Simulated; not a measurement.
Gas-phase electronic energies from the program, PBE0-D4/def2-TZVP geometries. CBS: MP2 limit from def2 TZ/QZ plus the TZ coupled-cluster correction, frozen cores. Functionals use def2-TZVPP. One conformer a species, not always the lowest.

Reaction (formal exchange of groups at a B–Si bond): `B[SiH]([SiH3])O[SiH3]` + trimethylsilane → `B[Si](C)(C)C` + `[SiH3]O[SiH2][SiH3]`

| species | r2SCAN energy (Eh) |
| --- | --- |
| `B[SiH]([SiH3])O[SiH3]` | -973.92603 |
| `C[SiH](C)C` | -409.81286 |
| `B[Si](C)(C)C` | -435.21211 |
| `[SiH3]O[SiH2][SiH3]` | -948.51987 |

(1) Work out ΔE.

Largest T1 diagnostic among the species: 0.013.

Answers

(1) ΔE = (-435.21211) + (-948.51987) − (-973.92603) − (-409.81286) = 0.00691 Eh = +4.3 kcal/mol. CCSD(T)/CBS gives +3.1 kcal/mol.

Wall-clock times of runs on species here: CCSD(T)/def2-TZVPP single point (4 runs), 74 s to 22 min each. They ran on 4 threads of Arm Neoverse V1 or Intel Xeon Platinum 8375C (where recorded). Some shared hosts; development build.
